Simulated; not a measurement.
All-electron atom: the bromine ion Br3+ in [Ar] 3d10 4s2 4p2.

Calculated with a radial shooting solver on a logarithmic mesh with Libxc functionals: scalar-relativistic Kohn-Sham, LDA (Slater exchange, VWN5 correlation), spin-polarised, spherical densities, finite nucleus; open shells are filled with parallel spins first; Fermi nuclear charge, rms radius 4.1629 fm.

Energy parts (eV):
total: -70765.397
kinetic: 72273.829
electron-nucleus: -169521.985
Hartree: 28867.957
exchange-correlation: -2385.198

Orbitals (lengths in bohr, moments of r in powers of bohr):
orbital  occ.  eigenvalue (eV)      <r>
1s up       1        -13335.10  0.04280
1s down     1        -13334.91  0.04280
2s up       1        -1769.341   0.1898
2s down     1        -1769.222   0.1898
2p up       3        -1566.775   0.1656
2p down     3        -1566.604   0.1656
3s up       1        -275.7112   0.5523
3s down     1        -275.4662   0.5521
3p up       3        -211.7262   0.5645
3p down     3        -211.4462   0.5640
3d up       5        -105.4537   0.5888
3d down     5        -105.0903   0.5864
4s up       1         -55.3928    1.544
4s down     1         -53.2409    1.543
4p up       2         -41.0460    1.754
4p down     0         -38.9045    1.767

The highest occupied level is 4p up at -41.046 eV. For comparison, the ionisation energy in NIST's Atomic Spectra Database is 47.78 eV (measured). In exact Kohn-Sham theory the highest level is minus the ionisation energy, but local and semilocal functionals leave it too shallow, through self-interaction and a potential that decays too fast; potentials with the right tail come closer. The density falls to 0.001 e/bohr^3 at r = 3.27 bohr. Summed over all electrons, <r^2> = 19.89 bohr^2, which gives a Langevin (diamagnetic) susceptibility term of -15.8 x 10^-6 cm^3/mol.

The run behind this took 0.16 s of wall time on one thread (processor not recorded).
